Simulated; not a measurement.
Reactions of BClH4O2Si (`OB(Cl)O[SiH3]`).

Program: an electronic-structure code. Geometries: PBE0-D4/def2-TZVP. ΔE: electronic, gas phase. CCSD(T)/CBS is the MP2 limit (def2-TZVPP, def2-QZVPP) plus CCSD(T) − MP2 in def2-TZVPP, frozen cores. This one scheme is used for every species. def2 core potentials past Kr. For As, I, Sb, Sn outer-core shells are correlated without core-valence functions, which leaves a few kJ/mol of doubt a bond. Scalar relativity is left out up to krypton. One conformer a species, not always the lowest.

(1) Order these by ΔE at CCSD(T)/CBS, lowest first. (Estimate.)
A. `OB(Cl)O[SiH3]` + `N#[C][Sn]([F])([Cl])[Cl]` → `OB(F)O[SiH3]` + `N#[C][Sn]([Cl])([Cl])[Cl]`
B. `OB(Cl)O[SiH3]` + `O[AsH2]` → `O[AsH][SiH3]` + `OB(O)Cl`
C. `OB(Cl)O[SiH3]` + HI → `[SiH3]I` + `OB(O)Cl`
D. `OB(Cl)O[SiH3]` + `F[SiH](F)Cl` → `F[Si](F)([SiH3])Cl` + `OB(O)Cl`
E. `OB(Cl)O[SiH3]` + `[OH][SbH2]` → `[SiH3][O][SbH2]` + `OB(O)Cl`
F. `OB(Cl)O[SiH3]` + CH₃NH₂ → `CN[SiH3]` + `OB(O)Cl`
G. `OB(Cl)O[SiH3]` + `CB(N)[SiH2][SiH3]` → `CB(N)B(O)Cl` + `[SiH3]O[SiH2][SiH3]`
H. `OB(Cl)O[SiH3]` + `CC1C=CS1` → `[SiH3]C1C=CS1` + `COB(O)Cl`

Largest T1 diagnostic: 0.014, for `[OH][SbH2]`.

Answers

(1) A (-22.3 kcal/mol), E (-2.4 kcal/mol), C (+0.8 kcal/mol), G (+8.4 kcal/mol), F (+10.7 kcal/mol), B (+15.7 kcal/mol), D (+22.7 kcal/mol), H (+35.4 kcal/mol).

Wall times of runs on species here (2 to 15 atoms): PBE0-D4/def2-TZVPP single point (21 runs), 0.35 to 10 s each; PBE0-D4/def2-TZVP vibrational analysis (18 runs), 3.6 s to 4.2 min each. They ran on 2 to 4 threads of various AMD EPYC, Arm Neoverse and Intel Xeon processors (where recorded). Some hosts were shared with other jobs. The program was a development build.
